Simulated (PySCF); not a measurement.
29Si chemical shifts

Calculated, not measured (PySCF 2.14.0 with density-fitted response routines): σ from GIAO-PBE0/pcSseg-1, GFN2-xTB geometry. Non-relativistic Hamiltonian, gas phase, averaged over atoms made equivalent by symmetry, fast rotation or ring inversion, one conformer.

Shieldings were converted by a linear fit to measured shifts: 29Si (scatter 8.9 ppm rms, 25.8 ppm with the 6 outliers that the fit left out vs TMS, solution or neat liquid). Occasional misses reach two or three times the rms, and more in compound classes unlike the fitted ones.

Question: Give the 29Si shifts of `FC[SiH2]N[Si@@H](F)C1CC1`, `C#C[C@@H](C)[Si@@H](CCl)[SiH2]P`, `C=C1[SiH2]C=C(C(Cl)Cl)C1=C`, `F[SiH2][SiH2]O[SiH2]C[SiH3]`, `C#C[Si@@H]1[C@H](C#N)C12C=C2`.

Answer: 
```json
{"compound": "[F:1][CH2:2][SiH2:3][NH:4][Si@@H:5]([F:6])[CH:7]1[CH2:8][CH2:9]1", "environment": "Si5: silicon bonded to C, F, N, H", "δ (ppm)": "-5.4"}
{"compound": "[F:1][CH2:2][SiH2:3][NH:4][Si@@H:5]([F:6])[CH:7]1[CH2:8][CH2:9]1", "environment": "Si3: silicon bonded to C, N, 2 H", "δ (ppm)": "-41.7"}
{"compound": "[CH:1]#[C:2][C@@H:3]([CH3:4])[Si@@H:5]([CH2:6][Cl:7])[SiH2:8][PH2:9]", "environment": "Si5: silicon bonded to 2 C, Si, H", "δ (ppm)": "-23.9"}
{"compound": "[CH:1]#[C:2][C@@H:3]([CH3:4])[Si@@H:5]([CH2:6][Cl:7])[SiH2:8][PH2:9]", "environment": "Si8: silicon bonded to P, Si, 2 H", "δ (ppm)": "-88.1"}
{"compound": "C=C1[SiH2]C=C(C(Cl)Cl)C1=C", "environment": "silicon bonded to 2 C, 2 H, in a 5-membered ring", "δ (ppm)": "-44.7"}
{"compound": "[F:1][SiH2:2][SiH2:3][O:4][SiH2:5][CH2:6][SiH3:7]", "environment": "Si2: silicon bonded to F, Si, 2 H", "δ (ppm)": "-9.4"}
{"compound": "[F:1][SiH2:2][SiH2:3][O:4][SiH2:5][CH2:6][SiH3:7]", "environment": "Si5: silicon bonded to C, O, 2 H", "δ (ppm)": "-25.3"}
{"compound": "[F:1][SiH2:2][SiH2:3][O:4][SiH2:5][CH2:6][SiH3:7]", "environment": "Si3: silicon bonded to O, Si, 2 H", "δ (ppm)": "-39.0"}
{"compound": "[F:1][SiH2:2][SiH2:3][O:4][SiH2:5][CH2:6][SiH3:7]", "environment": "Si7: silicon bonded to C, 3 H", "δ (ppm)": "-68.6"}
{"compound": "C#C[Si@@H]1[C@H](C#N)C12C=C2", "environment": "silicon bonded to 3 C, H, in a 3-membered ring", "δ (ppm)": "-97.1"}
```

Question: Order these by 29Si shift, lowest first.
A. C#C[Si@@H]1[C@@H](C#N)C12C=C2
B. C#CC#C/C([SiH3])=C\C#N
C. C#CC1=CC=C[Si@@H]1C#N

Answer: A (-96.3 ppm, silicon bonded to 3 C, H, in a 3-membered ring), B (-57.5 ppm, silicon bonded to C, 3 H), C (-49.0 ppm, silicon bonded to 3 C, H, in a 5-membered ring).

Timing: 8 timed runs behind this (PBE0/pcSseg-1 NMR shielding; inputs of 14 to 21 atoms) took 41 s to 1.7 min of wall time each (median 76 s), on one thread of Arm Neoverse N1 or Arm Neoverse V1. The hosts were shared with other jobs.
